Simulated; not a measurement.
## A relaxation, step by step

C2H8OSi, singlet, PBE0-D4/def2-TZVP. Settings:

```yaml
hamiltonian: {xc: pbe0, dispersion: d4}
relax: {f_tol: 0.005, max_steps: 200}
```

Start, a step off a saddle point along its unstable mode:

Si1  (-0.295, -0.568, 0.053)
H2  (0.711, -0.883, -1.632)
O3  (-0.834, -1.955, -0.083)
H4  (0.380, -1.340, -1.456)
C5  (1.172, -0.092, 1.115)
C6  (-1.190, 0.982, -0.493)
H7  (1.698, 0.822, 0.839)
H8  (0.732, 0.075, 2.109)
H9  (1.877, -0.916, 1.213)
H10  (-1.862, 0.781, -1.325)
H11  (-1.817, 1.241, 0.372)
H12  (-0.571, 1.852, -0.712)
(Å)

```tsv
step	energy less the last (meV)	largest force component (eV/Å)
1	1208.3	8.100
2	230.2	1.243
3	92.9	0.207
4	32.6	0.214
5	16.6	0.183
6	12.0	0.099
7	10.9	0.034
8	9.6	0.056
9	8.0	0.097
10 (rejected trial)	17.1	0.386
11	7.5	0.125
12	5.7	0.122
13	3.6	0.175
14	2.3	0.094
15	1.5	0.025
16	0.7	0.042
17	0.4	0.048
18	0.1	0.017
19	0.0	0.003
20	0.0	0.011
21	0.0	0.004
```

Step 6, positions (Å) and forces (eV/Å):

| atom | x | y | z | Fx | Fy | Fz |
| --- | --- | --- | --- | --- | --- | --- |
| Si1 | -0.479 | -0.540 | 0.342 | -0.042 | -0.018 | 0.050 |
| H2 | 1.123 | -0.655 | -2.092 | 0.051 | 0.092 | -0.014 |
| O3 | -1.103 | -1.927 | 0.333 | 0.044 | 0.051 | -0.031 |
| H4 | 0.736 | -1.272 | -1.928 | -0.054 | -0.099 | 0.013 |
| C5 | 1.112 | -0.142 | 1.214 | 0.026 | 0.004 | 0.012 |
| C6 | -1.286 | 0.949 | -0.418 | -0.012 | 0.021 | -0.014 |
| H7 | 1.652 | 0.676 | 0.729 | -0.015 | -0.026 | 0.016 |
| H8 | 0.894 | 0.167 | 2.244 | 0.005 | -0.014 | -0.063 |
| H9 | 1.749 | -1.028 | 1.260 | -0.038 | 0.032 | 0.011 |
| H10 | -1.936 | 0.647 | -1.242 | 0.016 | 0.008 | 0.047 |
| H11 | -1.910 | 1.448 | 0.334 | 0.043 | -0.031 | -0.037 |
| H12 | -0.552 | 1.676 | -0.776 | -0.025 | -0.022 | 0.010 |

Last step (21):

```
12
angstrom
Si -0.4706 -0.5756 0.3063
H 1.2287 -0.5930 -2.2009
O -0.9859 -1.9932 0.1159
H 0.8391 -1.2134 -2.0428
C 1.0605 -0.1508 1.2625
C -1.3208 0.9327 -0.3577
H 1.7479 0.4358 0.6458
H 0.8061 0.4628 2.1323
H 1.5643 -1.0556 1.6019
H -2.1919 0.6527 -0.9499
H -1.6418 1.5799 0.4644
H -0.6354 1.5178 -0.9780
```

The run took about 78 s on 4 CPU threads of an Arm Neoverse N1 (shared host).
